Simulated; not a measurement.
Species: Nd III. Configuration: [Xe] 4f4 (the NIST ground configuration). Method: scalar-relativistic Kohn-Sham, SOGGA, spin-polarised, spherical densities, finite nucleus; open shells are filled with parallel spins first (spin-orbit coupling, left out, can overturn this in heavy ions); Fermi nuclear charge, rms radius 4.9123 fm; computed with a radial shooting solver on a logarithmic mesh with Libxc functionals.

Unscreened Slater integrals over Kohn-Sham orbitals (cm^-1). They are taken over the spin-up orbitals.

F0(4f,4f): 193930
F2(4f,4f): 88587
F4(4f,4f): 54894
F6(4f,4f): 39301
F0(4f,5p): 135110
F2(4f,5p): 50415
G2(4f,5p): 30356
G4(4f,5p): 22622
F0(4f,5s): 150840
G3(4f,5s): 33304
F0(4f,4d): 227910
F2(4f,4d): 105430
F4(4f,4d): 66493
G1(4f,4d): 123960
G3(4f,4d): 76911
G5(4f,4d): 54125
F0(5p,5p): 116030
F2(5p,5p): 62560
F0(5p,5s): 124130
G1(5p,5s): 82968
F0(5p,4d): 145330
F2(5p,4d): 40679
G1(5p,4d): 11450
G3(5p,4d): 11104
F0(5s,5s): 134720
F0(5s,4d): 165010
G2(5s,4d): 17882
F0(4d,4d): 279350
F2(4d,4d): 142020
F4(4d,4d): 94920

Derived for the open shells (J is the average intra-shell exchange parameter used in DFT+U). 4f: F4/F2 = 0.620, F6/F2 = 0.444, J = (286 F2 + 195 F4 + 250 F6)/6435 = 7127 cm^-1.

Time and hardware: the calculation behind this took 0.42 s (wall time) on one thread (processor not recorded).
